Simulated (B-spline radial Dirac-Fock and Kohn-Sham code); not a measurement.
## Kohn-Sham estimates against Dirac-Fock for the levels of No³⁺

System: No³⁺, configuration [Rn] 5f13.

The density-functional columns are spherical, spin-unpolarised Dirac-Kohn-Sham results without Breit or QED terms: −ε is minus the orbital energy of the initial state and ΔSCF the difference of two total energies. The reference in the last column comes from relaxed Dirac-Fock hole states (ΔSCF) with Breit and QED corrections and a finite nucleus. All numbers are from an atomic code on a B-spline grid, in eV; a selection of levels is shown. The Kohn-Sham columns are given as differences from the reference. For the 1s level of heavy atoms much of the gap between ΔSCF and the reference is the Breit and QED part, -1065.5 eV here; for other levels the error of the functional can be larger.

```csv
level,LDA −ε − DF,LDA ΔSCF − DF,PBE −ε − DF,PBE ΔSCF − DF,Dirac-Fock
K,+155.1,+1077.5,+261.0,+1187.6,149238.1
L1,-180.9,-0.9,-162.4,+17.3,29269.3
L2,-83.4,+157.7,-73.5,+167.5,28294.5
L3,-156.9,+15.0,-153.8,+17.8,21888.8
M1,-127.5,-74.0,-122.6,-69.2,7722.7
M2,-96.9,-38.0,-94.7,-35.8,7277.3
M3,-102.6,-54.9,-102.1,-54.5,5750.6
M4,-76.5,-18.0,-76.8,-18.3,5069.1
M5,-80.8,-25.8,-81.2,-26.2,4783.5
N1,-76.8,-53.9,-74.7,-51.8,2141.7
N2,-64.2,-40.9,-63.2,-40.0,1933.7
N3,-62.6,-42.4,-61.9,-41.7,1512.1
N4,-46.6,-25.8,-46.6,-25.9,1187.3
N5,-46.3,-26.3,-46.3,-26.4,1113.3
O1,-30.9,-19.1,-31.3,-19.5,532.3
O2,-24.8,-13.2,-25.5,-13.9,444.0
O3,-27.3,-16.7,-27.2,-16.7,335.1
O4,-17.3,-7.2,-17.5,-7.4,204.7
O5,-17.4,-7.5,-17.5,-7.6,188.4
"O6,7",-5.1,+3.3,-5.4,+3.1,41.73
P1,-10.2,-2.3,-10.6,-2.8,104.1
P2,-6.0,+1.5,-6.5,+1.0,74.78
P3,-5.0,+1.6,-5.4,+1.2,56.05
```

Values without a named source are computed, but for edge energies of neutral atoms, which are taken from tables.
